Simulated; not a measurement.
Consider the ligand exchange at a B–C bond: `BC#CF` + `[AlH2][SH]` → `B[S][AlH2]` + `C#CF`.

Isolated molecules relaxed with PBE0-D4/def2-TZVP; ΔE leaves out vibrations. CBS: MP2 limit from def2 TZ/QZ plus the TZ coupled-cluster correction, frozen cores. This one scheme is used for every species. DFT in def2-TZVPP. HSE06 is defined as in plane-wave codes.

```
         level  ΔE (kcal/mol)
       BLYP-D4           -2.5
      HSE06-D4           -4.1
 HF/def2-TZVPP           -2.5
CCSD/CBS(def2)           -5.0
```

**Question.** What does CCSD(T)/CBS give? (Best estimate.)

**Answer.** Computed: -5.3 kcal/mol. The listed levels differ from it by 2.8, 1.2, 2.8, 0.3 kcal/mol.

Largest T1 diagnostic among the species: 0.014.

The D4 term adds −0.8 kcal/mol with B3LYP and −0.4 kcal/mol with PBE0; it sums over pairs of atoms, weighted by their polarisabilities, and B3LYP, whose exchange is more repulsive, gets the larger term. From PBE to PBE0 (25 % exact exchange), in def2-TZVPP and without D4, ΔE moves by −0.8 kcal/mol.

B3LYP here is the variant with VWN-RPA as its local correlation; programs differ in this.

CCSD(T)/CBS has its own doubt, a few kJ/mol and more with outer-core shells, so smaller differences from it don't rank the levels.

Wall times of runs on species here (4 to 7 atoms): BLYP-D4/def2-TZVPP single point (4 runs), 1.1 to 1.8 s each; HSE06-D4/def2-TZVPP single point, 1.9 s; PBE0-D4/def2-TZVP relaxation (4 runs), 7 to 15 s each; PBE0-D4/def2-TZVP vibrational analysis (4 runs), 20 to 59 s each. They ran on 2 threads of AMD EPYC 7R13 or Arm Neoverse V1 (where recorded). Some hosts were shared with other jobs. The program was a development build.
